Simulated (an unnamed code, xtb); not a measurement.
Molecule: MgF, charge 1, multiplicity 1. SMILES: [F][Mg+]

Atoms: Mg1, F2. Bonds: Mg1-F2.

Optimised bond lengths (Å) and angles (degrees) at several levels: GFN1-xTB with xtb; SVWN5/def2-TZVP with the unnamed code; wB97X-V/def2-TZVP with the unnamed code.

```json
[
 {"coordinate": "Mg1-F2", "GFN1-xTB": "1.669", "SVWN5/def2-TZVP": "1.698", "wB97X-V/def2-TZVP": "?"}
]
```

Problem. Complete the blanks.

Solution. 
- Mg1-F2, wB97X-V/def2-TZVP: 1.704
